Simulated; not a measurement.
Pm4+, 57 electrons, occupied as [Kr] 4d10 4f3 5s1.5 5p6 6p0.5 (fractional occupations, a model configuration). Calculated with a radial shooting solver on a logarithmic mesh with Libxc functionals: scalar-relativistic Kohn-Sham, PBE, spin-polarised, spherical densities, point nucleus; open shells are filled with parallel spins first (spin-orbit coupling, left out, can overturn this in heavy ions).

Radial electron density D(r) = 4 pi r^2 rho(r):

```
   r/bohr * D(r) (the largest magnitude, 107, reaches the edge; | marks zero)
 0.002352 |      *
 0.002738 |        *
 0.003187 |          *
 0.003681 |            *
 0.004285 |               *
 0.004988 |                  *
 0.005761 |                     *
 0.006707 |                         *
 0.007808 |                             *
  0.00909 |                                 *
   0.0105 |                                    *
  0.01222 |                                       *
  0.01423 |                                        *
  0.01656 |                                         *
  0.01913 |                                        *
  0.02227 |                                      *
  0.02592 |                                     *
  0.03018 |                                    *
  0.03485 |                                    *
  0.04057 |                                       *
  0.04723 |                                            *
  0.05455 |                                                 *
  0.06351 |                                                     *
  0.07393 |                                                      *
  0.08607 |                                                   *
   0.0994 |                                              *
   0.1157 |                                         *
   0.1347 |                                        *
   0.1568 |                                          *
   0.1811 |                                              *
   0.2108 |                                               *
   0.2455 |                                         *
   0.2835 |                                *
     0.33 |                      *
   0.3842 |                  *
   0.4473 |                   *
   0.5165 |                     *
   0.6013 |                    *
      0.7 |                *
    0.815 |           *
   0.9412 |       *
    1.096 |     *
    1.276 |    *
    1.485 |   *
    1.715 |  *
    1.996 | *
    2.324 |*
    2.684 *
    3.125 *
    3.638 *
    4.235 *
    4.891 *
    5.694 *
    6.628 *
    7.717 *
```

D(r) has 4 maxima, at r = 0.0160, 0.0716, 0.199, 0.551 bohr, and minima at 0.0309, 0.132, 0.400 bohr, inside which lie 1.95, 11.13, 29.11 electrons.

Timing: the calculation behind this took 0.29 s of wall time on one thread (processor not recorded).
